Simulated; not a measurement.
Ce37+, 21 electrons, occupied as [Ar] 3d2 4f1 (not the ground configuration).

Method: scalar-relativistic Kohn-Sham, SCAN, spin-polarised, spherical densities, finite nucleus; open shells are filled with parallel spins first (spin-orbit coupling, left out, can overturn this in heavy ions); meta-GGA in the generalised Kohn-Sham scheme; Fermi nuclear charge, rms radius 4.8771 fm; computed with a radial shooting solver on a logarithmic mesh with Libxc functionals.

Energy parts (eV):
total: -211492.23
kinetic: 225762.19
electron-nucleus: -469000.64
Hartree: 35604.88
exchange-correlation: -3858.65

Orbitals (lengths in bohr, moments of r in powers of bohr; <r^-3> diverges for s and p1/2; r(max) is where P^2 peaks; r(90%) holds 90 % of the orbital's charge):
orbital  occ.  eigenvalue (eV)  <r^-3>  r(90%)   r(max)      <r>
1s up       1        -42315.38       -  0.0443  0.01574  0.02457
1s down     1        -42315.15       -  0.0443  0.01574  0.02457
2s up       1        -8411.431       -   0.161  0.08869   0.1043
2s down     1        -8399.359       -   0.161  0.08865   0.1042
2p up       3        -7744.079    8084   0.149  0.07143  0.09155
2p down     3        -7735.010    8104   0.148  0.07137  0.09143
3s up       1        -3050.503       -   0.378   0.2437   0.2599
3s down     1        -3036.112       -   0.379   0.2439   0.2603
3p up       3        -2839.008    1936   0.377   0.2363   0.2542
3p down     3        -2823.716    1922   0.377   0.2365   0.2546
3d up       2        -2582.285   277.1   0.346   0.1894   0.2261
4f up       1        -1254.245   27.13   0.647   0.3883   0.4421

The highest occupied level is 4f up at -1254.2 eV. Summed over all electrons, <r^2> = 1.028 bohr^2, which gives a Langevin (diamagnetic) susceptibility term of -0.814 x 10^-6 cm^3/mol.

Empty levels of this run are not shown, since the potential may be unsettled where no density lies.

Cost: the calculation behind this took 0.14 s of wall time on one thread (processor not recorded).
